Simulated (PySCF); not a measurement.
PySCF job for CH11NSi4, SMILES [SiH3]/N=C\[SiH]([SiH3])[SiH3], ωB97X/def2-TZVP. Geometry: r2SCAN-D4/def2-SVP. The structure was generated by enumeration; whether it is a known compound was not checked. The values are those of a single conformer.

```python
import numpy as np
from pyscf import gto, scf, dft, lo
from pyscf.data import radii

mol = gto.M(
    atom='''
    Si    3.01172385   -0.64141289   -0.37948139
    N     1.67495894   -0.43375237   -1.50538679
    C     0.45275596   -0.16917373   -1.27031820
    Si   -0.41543787    0.11006982    0.42652690
    Si   -2.13684219   -1.47349044    0.64759374
    Si   -1.36737850    2.25802913    0.42502204
    H     4.23708058   -0.94596524   -1.16526703
    H     3.24394255    0.60929031    0.40996128
    H     2.74836062   -1.77594840    0.56127202
    H    -0.23038445   -0.08080825   -2.14916120
    H     0.58519197   -0.02985618    1.53146760
    H    -2.92623583   -1.21872541    1.89126506
    H    -3.04818086   -1.35346887   -0.53224367
    H    -1.58471655   -2.86125301    0.69431004
    H    -0.31197063    3.31095169    0.32311388
    H    -2.16104647    2.47975931    1.67229311
    H    -2.28220355    2.37259428   -0.75265253
    ''',
    basis='def2-TZVP',
    charge=0,
    spin=0,
    max_memory=1600,
    verbose=4,
)
mf = dft.RKS(mol, xc='wb97x').density_fit(auxbasis='def2-universal-jkfit')
mf.grids.level = 3
mf.conv_tol = 1e-10
mf.max_cycle = 100
mf.kernel()
mf.analyze()

# [left out here: the lines that compute and print the populations, bond orders and multipoles]
```

Output:

```
[...]
pop of  0 Si 3px          0.69502
pop of  0 Si 3py          0.82854
pop of  0 Si 3pz          0.72035
pop of  0 Si 4px          0.00866
pop of  0 Si 4py          0.01031
pop of  0 Si 4pz          0.01262
pop of  0 Si 5px          0.00114
pop of  0 Si 5py          0.00050
pop of  0 Si 5pz          0.00104
pop of  0 Si 6px          0.00009
pop of  0 Si 6py          0.00005
pop of  0 Si 6pz          0.00008
pop of  0 Si 3dxy         0.00552
pop of  0 Si 3dyz         0.01125
pop of  0 Si 3dz^2        0.00840
pop of  0 Si 3dxz         0.00964
pop of  0 Si 3dx2-y2      0.01042
pop of  0 Si 4dxy         0.00056
pop of  0 Si 4dyz         0.00218
pop of  0 Si 4dz^2        0.00047
pop of  0 Si 4dxz         0.00250
pop of  0 Si 4dx2-y2      0.00233
pop of  0 Si 4f-3         0.00016
pop of  0 Si 4f-2         0.00034
pop of  0 Si 4f-1         0.00005
pop of  0 Si 4f+0         0.00010
pop of  0 Si 4f+1         0.00035
pop of  0 Si 4f+2         0.00156
pop of  0 Si 4f+3         0.00018
pop of  1 N 1s            1.99993
pop of  1 N 2s            1.39676
pop of  1 N 3s            0.00687
pop of  1 N 4s            0.00175
pop of  1 N 5s            0.00013
pop of  1 N 2px           1.24311
pop of  1 N 2py           1.12685
pop of  1 N 2pz           1.65503
pop of  1 N 3px           0.00309
pop of  1 N 3py           0.00335
pop of  1 N 3pz           0.01366
pop of  1 N 4px           0.00074
pop of  1 N 4py           0.00025
pop of  1 N 4pz           0.00083
pop of  1 N 3dxy          0.00095
pop of  1 N 3dyz          0.00153
pop of  1 N 3dz^2         0.00289
pop of  1 N 3dxz          0.00331
pop of  1 N 3dx2-y2       0.00258
pop of  1 N 4dxy          0.00016
pop of  1 N 4dyz          0.00013
pop of  1 N 4dz^2         0.00026
pop of  1 N 4dxz          0.00055
pop of  1 N 4dx2-y2       0.00025
pop of  1 N 4f-3          0.00029
pop of  1 N 4f-2          0.00008
pop of  1 N 4f-1          0.00002
pop of  1 N 4f+0          0.00016
pop of  1 N 4f+1          0.00038
pop of  1 N 4f+2          0.00045
pop of  1 N 4f+3          0.00039
pop of  2 C 1s            1.99992
pop of  2 C 2s            1.06503
pop of  2 C 3s            0.00415
pop of  2 C 4s            0.00109
pop of  2 C 5s            0.00018
pop of  2 C 2px           1.01063
pop of  2 C 2py           0.85083
pop of  2 C 2pz           1.14857
pop of  2 C 3px           0.00580
pop of  2 C 3py           0.00292
pop of  2 C 3pz           0.00423
pop of  2 C 4px           0.00244
pop of  2 C 4py           0.00075
pop of  2 C 4pz           0.00077
pop of  2 C 3dxy          0.00211
pop of  2 C 3dyz          0.00027
pop of  2 C 3dz^2         0.00189
pop of  2 C 3dxz          0.00420
pop of  2 C 3dx2-y2       0.00235
pop of  2 C 4dxy          0.00010
pop of  2 C 4dyz          0.00024
pop of  2 C 4dz^2         0.00043
pop of  2 C 4dxz          0.00054
pop of  2 C 4dx2-y2       0.00024
pop of  2 C 4f-3          0.00035
pop of  2 C 4f-2          0.00010
pop of  2 C 4f-1          0.00010
pop of  2 C 4f+0          0.00008
pop of  2 C 4f+1          0.00090
pop of  2 C 4f+2          0.00051
pop of  2 C 4f+3          0.00047
pop of  3 Si 1s           1.99999
pop of  3 Si 2s           1.99970
pop of  3 Si 3s           1.10697
pop of  3 Si 4s           0.00144
pop of  3 Si 5s           0.00022
pop of  3 Si 2px          1.99986
pop of  3 Si 2py          1.99986
pop of  3 Si 2pz          1.99985
pop of  3 Si 3px          0.88949
pop of  3 Si 3py          0.93795
pop of  3 Si 3pz          0.77540
pop of  3 Si 4px          0.00403
pop of  3 Si 4py          0.00539
pop of  3 Si 4pz          0.00548
pop of  3 Si 5px          0.00049
pop of  3 Si 5py          0.00031
pop of  3 Si 5pz          0.00075
pop of  3 Si 6px          0.00003
pop of  3 Si 6py          0.00001
pop of  3 Si 6pz          0.00006
pop of  3 Si 3dxy         0.00996
pop of  3 Si 3dyz         0.00118
pop of  3 Si 3dz^2        0.00889
pop of  3 Si 3dxz         0.00709
pop of  3 Si 3dx2-y2      0.00333
pop of  3 Si 4dxy         0.00072
pop of  3 Si 4dyz         0.00065
pop of  3 Si 4dz^2        0.00122
pop of  3 Si 4dxz         0.00261
pop of  3 Si 4dx2-y2      0.00110
pop of  3 Si 4f-3         0.00038
pop of  3 Si 4f-2         0.00012
pop of  3 Si 4f-1         0.00017
pop of  3 Si 4f+0         0.00034
pop of  3 Si 4f+1         0.00127
pop of  3 Si 4f+2         0.00038
pop of  3 Si 4f+3         0.00071
pop of  4 Si 1s           1.99999
pop of  4 Si 2s           1.99969
pop of  4 Si 3s           1.10027
pop of  4 Si 4s           0.00228
pop of  4 Si 5s           0.00017
pop of  4 Si 2px          1.99986
pop of  4 Si 2py          1.99986
pop of  4 Si 2pz          1.99986
pop of  4 Si 3px          0.86632
pop of  4 Si 3py          0.86940
pop of  4 Si 3pz          0.84766
pop of  4 Si 4px          0.00867
pop of  4 Si 4py          0.00786
pop of  4 Si 4pz          0.00841
pop of  4 Si 5px          0.00027
pop of  4 Si 5py          0.00036
pop of  4 Si 5pz          0.00041
pop of  4 Si 6px          0.00003
pop of  4 Si 6py          0.00004
pop of  4 Si 6pz          0.00004
pop of  4 Si 3dxy         0.01038
pop of  4 Si 3dyz         0.00208
pop of  4 Si 3dz^2        0.00855
pop of  4 Si 3dxz         0.00779
pop of  4 Si 3dx2-y2      0.00218
pop of  4 Si 4dxy         0.00072
pop of  4 Si 4dyz         0.00028
pop of  4 Si 4dz^2        0.00106
pop of  4 Si 4dxz         0.00245
pop of  4 Si 4dx2-y2      0.00202
pop of  4 Si 4f-3         0.00035
pop of  4 Si 4f-2         0.00014
pop of  4 Si 4f-1         0.00009
pop of  4 Si 4f+0         0.00006
pop of  4 Si 4f+1         0.00130
pop of  4 Si 4f+2         0.00013
pop of  4 Si 4f+3         0.00066
pop of  5 Si 1s           1.99999
pop of  5 Si 2s           1.99969
pop of  5 Si 3s           1.10028
pop of  5 Si 4s           0.00228
pop of  5 Si 5s           0.00017
pop of  5 Si 2px          1.99986
pop of  5 Si 2py          1.99986
pop of  5 Si 2pz          1.99986
pop of  5 Si 3px          0.85408
pop of  5 Si 3py          0.88200
pop of  5 Si 3pz          0.84728
pop of  5 Si 4px          0.00866
pop of  5 Si 4py          0.00785
pop of  5 Si 4pz          0.00843
pop of  5 Si 5px          0.00042
pop of  5 Si 5py          0.00020
pop of  5 Si 5pz          0.00042
pop of  5 Si 6px          0.00004
pop of  5 Si 6py          0.00003
pop of  5 Si 6pz          0.00004
pop of  5 Si 3dxy         0.00832
pop of  5 Si 3dyz         0.00021
pop of  5 Si 3dz^2        0.00868
pop of  5 Si 3dxz         0.00946
pop of  5 Si 3dx2-y2      0.00430
pop of  5 Si 4dxy         0.00199
pop of  5 Si 4dyz         0.00079
pop of  5 Si 4dz^2        0.00103
pop of  5 Si 4dxz         0.00197
pop of  5 Si 4dx2-y2      0.00076
pop of  5 Si 4f-3         0.00038
pop of  5 Si 4f-2         0.00004
pop of  5 Si 4f-1         0.00015
pop of  5 Si 4f+0         0.00007
pop of  5 Si 4f+1         0.00125
pop of  5 Si 4f+2         0.00020
pop of  5 Si 4f+3         0.00066
pop of  6 H 1s            1.09468
pop of  6 H 2s            0.00322
pop of  6 H 3s            0.00083
pop of  6 H 2px           0.00301
pop of  6 H 2py           0.00024
pop of  6 H 2pz           0.00165
pop of  7 H 1s            1.10513
pop of  7 H 2s            0.00263
pop of  7 H 3s            0.00095
pop of  7 H 2px           0.00018
pop of  7 H 2py           0.00331
pop of  7 H 2pz           0.00120
pop of  8 H 1s            1.10534
pop of  8 H 2s            0.00263
pop of  8 H 3s            0.00096
pop of  8 H 2px           0.00029
pop of  8 H 2py           0.00270
pop of  8 H 2pz           0.00171
pop of  9 H 1s            0.89180
pop of  9 H 2s            0.00477
pop of  9 H 3s            0.00276
pop of  9 H 2px           0.00029
pop of  9 H 2py           0.00004
pop of  9 H 2pz           0.00101
pop of  10 H 1s           1.06820
pop of  10 H 2s           0.00250
pop of  10 H 3s           0.00034
pop of  10 H 2px          0.00148
pop of  10 H 2py          0.00007
pop of  10 H 2pz          0.00191
pop of  11 H 1s           1.07045
pop of  11 H 2s           0.00264
pop of  11 H 3s           0.00045
pop of  11 H 2px          0.00113
pop of  11 H 2py          0.00013
pop of  11 H 2pz          0.00268
pop of  12 H 1s           1.07393
pop of  12 H 2s           0.00251
pop of  12 H 3s           0.00050
pop of  12 H 2px          0.00152
pop of  12 H 2py          0.00004
pop of  12 H 2pz          0.00240
pop of  13 H 1s           1.06859
pop of  13 H 2s           0.00279
pop of  13 H 3s           0.00041
pop of  13 H 2px          0.00053
pop of  13 H 2py          0.00335
pop of  13 H 2pz          0.00005
pop of  14 H 1s           1.06858
pop of  14 H 2s           0.00279
pop of  14 H 3s           0.00041
pop of  14 H 2px          0.00191
pop of  14 H 2py          0.00195
pop of  14 H 2pz          0.00006
pop of  15 H 1s           1.07047
pop of  15 H 2s           0.00264
pop of  15 H 3s           0.00045
pop of  15 H 2px          0.00113
pop of  15 H 2py          0.00013
pop of  15 H 2pz          0.00268
pop of  16 H 1s           1.07395
pop of  16 H 2s           0.00251
pop of  16 H 3s           0.00050
pop of  16 H 2px          0.00150
pop of  16 H 2py          0.00006
pop of  16 H 2pz          0.00240
 [note: PySCF takes these on meta-Lowdin orbitals]
 ** Mulliken atomic charges  **
charge of    0Si =      0.62372
charge of    1N =     -0.46673
charge of    2C =     -0.11217
charge of    3Si =      0.23259
charge of    4Si =      0.24831
charge of    5Si =      0.24833
charge of    6H =     -0.10361
charge of    7H =     -0.11340
charge of    8H =     -0.11362
charge of    9H =      0.09934
charge of   10H =     -0.07450
charge of   11H =     -0.07749
charge of   12H =     -0.08090
charge of   13H =     -0.07571
charge of   14H =     -0.07571
charge of   15H =     -0.07751
charge of   16H =     -0.08093
Dipole moment(X, Y, Z, Debye): -1.15042,  0.29152,  0.96079
Mulliken charges [ 0.2944 -0.3214 -0.103   0.0565  0.0884  0.0884 -0.0384 -0.04   -0.0401
  0.1291 -0.0016 -0.0188 -0.0214 -0.0158 -0.0158 -0.0188 -0.0214] spin [0. 0. 0. 0. 0. 0. 0. 0. 0. 0. 0. 0. 0. 0. 0. 0. 0.]
lowdin charges [ 0.2117 -0.0362 -0.3436  0.0865  0.141   0.141  -0.0433 -0.0455 -0.0456
  0.1279 -0.0067 -0.031  -0.0309 -0.0317 -0.0317 -0.031  -0.0309] spin [0. 0. 0. 0. 0. 0. 0. 0. 0. 0. 0. 0. 0. 0. 0. 0. 0.]
meta_lowdin charges [ 0.6237 -0.4667 -0.1122  0.2326  0.2483  0.2483 -0.1036 -0.1134 -0.1136
  0.0993 -0.0745 -0.0775 -0.0809 -0.0757 -0.0757 -0.0775 -0.0809] spin [0. 0. 0. 0. 0. 0. 0. 0. 0. 0. 0. 0. 0. 0. 0. 0. 0.]
IAO charges [ 0.7823 -0.5376 -0.1606  0.2791  0.3454  0.3454 -0.135  -0.1474 -0.1477
  0.1252 -0.0997 -0.1078 -0.1118 -0.1051 -0.1051 -0.1079 -0.1118] spin [0. 0. 0. 0. 0. 0. 0. 0. 0. 0. 0. 0. 0. 0. 0. 0. 0.]
bond order Si1-N2: Mayer 1.026, Wiberg (Lowdin) 1.320
bond order Si1-C3: Mayer 0.063, Wiberg (Lowdin) 0.295
bond order N2-C3: Mayer 1.959, Wiberg (Lowdin) 2.380
bond order N2-Si4: Mayer 0.034, Wiberg (Lowdin) 0.190
bond order C3-Si4: Mayer 0.917, Wiberg (Lowdin) 1.084
bond order Si4-Si5: Mayer 0.956, Wiberg (Lowdin) 1.098
bond order Si4-Si6: Mayer 0.956, Wiberg (Lowdin) 1.098
bond order Si5-Si6: Mayer 0.011, Wiberg (Lowdin) 0.100
bond order Si1-H7: Mayer 0.972, Wiberg (Lowdin) 0.966
bond order Si1-H8: Mayer 0.948, Wiberg (Lowdin) 0.956
bond order Si1-H9: Mayer 0.948, Wiberg (Lowdin) 0.956
bond order C3-H10: Mayer 0.905, Wiberg (Lowdin) 0.863
bond order Si4-H11: Mayer 0.950, Wiberg (Lowdin) 0.882
bond order Si5-H12: Mayer 0.955, Wiberg (Lowdin) 0.960
bond order Si5-H13: Mayer 0.948, Wiberg (Lowdin) 0.958
bond order Si5-H14: Mayer 0.959, Wiberg (Lowdin) 0.961
bond order Si6-H15: Mayer 0.959, Wiberg (Lowdin) 0.961
bond order Si6-H16: Mayer 0.955, Wiberg (Lowdin) 0.960
bond order Si6-H17: Mayer 0.948, Wiberg (Lowdin) 0.958
dipole / D [-1.1504  0.2915  0.9608] traceless quadrupole (Buckingham) / D A [[-0.182   0.6702  4.5994]
 [ 0.6702  1.538  -1.1269]
 [ 4.5994 -1.1269 -1.356 ]]
ESP charges [ 0.4679 -0.5668  0.3095  0.1726  0.0327  0.0474 -0.0742 -0.0971 -0.0981
  0.0158 -0.0614 -0.0184 -0.0325 -0.0174 -0.022  -0.0217 -0.0362]
```

The run converged.
